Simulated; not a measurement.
C2H7GaO, singlet: at the end structure of a reaction step.

The input file, in.yaml:

```yaml
crystal:
  periodic: [false, false, false]
  atoms:
    - {symbol: Ga, position_ang: [-1.416377, 0.545914, -0.016587]}
    - {symbol: O, position_ang: [-0.061907, -0.852246, -1.083356]}
    - {symbol: C, position_ang: [0.906067, -0.644549, 0.004062]}
    - {symbol: C, position_ang: [0.402420, 0.505312, 0.846916]}
    - {symbol: H, position_ang: [0.280496, -0.474032, -1.897863]}
    - {symbol: H, position_ang: [-2.576606, -0.351600, 0.547860]}
    - {symbol: H, position_ang: [-1.717525, 1.650865, -1.101253]}
    - {symbol: H, position_ang: [0.916279, -1.587386, 0.551514]}
    - {symbol: H, position_ang: [1.893429, -0.498046, -0.441170]}
    - {symbol: H, position_ang: [0.412859, 0.279051, 1.912673]}
    - {symbol: H, position_ang: [0.960864, 1.426917, 0.677102]}
basis:
  gaussian: {orbitals: def2-TZVPP}
hamiltonian: {xc: {name: r2SCAN0}, dispersion: d4}
```

Run by:

```bash
dft run in.yaml --threads 4 --pin off --events-out ev --progress --plain --max-ram 9574MiB
```

What the program printed:

```
Functional definition: r2SCAN0
  name "r2SCAN0"
  cite "Bursch, Neugebauer, Ehlert & Grimme, J. Chem. Phys. 156, 134105 (2022) doi:10.1063/5.0086040"
  cite "Furness, Kaplan, Ning, Perdew & Sun, J. Phys. Chem. Lett. 11, 8208 (2020) doi:10.1021/acs.jpclett.0c02405"
  cite "Furness, Kaplan, Ning, Perdew & Sun, J. Phys. Chem. Lett. 11, 9248 (2020) doi:10.1021/acs.jpclett.0c03077"
  parent r2scan
  parameter a = 0.25
  parameter k0 = 0.174
  parameter k1 = 0.065
  parameter a1 = 4.9479
  exchange = (1 - a)*r2scan_x(k0 = k0, k1 = k1, a1 = a1) + a*exact_x
  correlation = r2scan_c
1337 factors; their error is unknown
mean field evaluation 1: about -56603.3684 eV, gradient 6.0e1 eV
mean field evaluation 2: about -56599.0976 eV, gradient 7.4e1 eV
mean field evaluation 4: about -56610.3993 eV, gradient 3.8e0 eV
mean field evaluation 8: about -56610.4257 eV, gradient 6.4e-2 eV
mean field evaluation 16: about -56610.6054 eV, gradient 3.2e-5 eV
mean field -56610.60539031 eV, -2080.4013760473 hartree, gradient 3.2e-5 eV, S^2 0.000000; 0 other end points of the search recorded, 0 dependent functions left out
reference -56610.60540079 eV, -2080.4013764327 hartree; 29, 29 occupied and 210, 210 virtual orbitals, 1337 factors
Total energy: -56610.66465701 eV, -2080.4035540584 hartree
```

The lines “mean field evaluation” count trial sets of orbitals through the whole run, from several starts and some on an approximate energy, so they need not fall steadily or lie above the final value.

The run took about 5.5 s on 4 CPU threads of an Arm Neoverse V1 (shared host).
